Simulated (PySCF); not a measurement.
A run for PySCF: R-BP86/6-31G* on BClH2 (SMILES BCl), a point of a bond scan (R = 2.074 Å).

```python
from pyscf import gto, scf, dft, mp
from pyscf.data.elements import chemcore

mol = gto.M(
    atom='''
    B    -0.01674942   -0.39900588   -1.11834023
    H    -1.85224227   -0.55824787   -2.07160762
    H     1.01635248   -0.68323555   -1.62530308
    Cl    0.00782336    0.18636860    0.52235698
    ''',
    basis='6-31g*',
    cart=True,
    charge=0, spin=0, verbose=3, max_memory=1800)
mf = dft.RKS(mol, xc='b88,p86')
mf.conv_tol = 1e-8
mf.max_cycle = 100
mf.kernel()
if not mf.converged:
    mf = mf.newton().run(mf.mo_coeff, mf.mo_occ)
```

Program output:

```
converged SCF energy = -486.184419279046
```

The run converged.

Cost: very roughly 3 core-seconds.
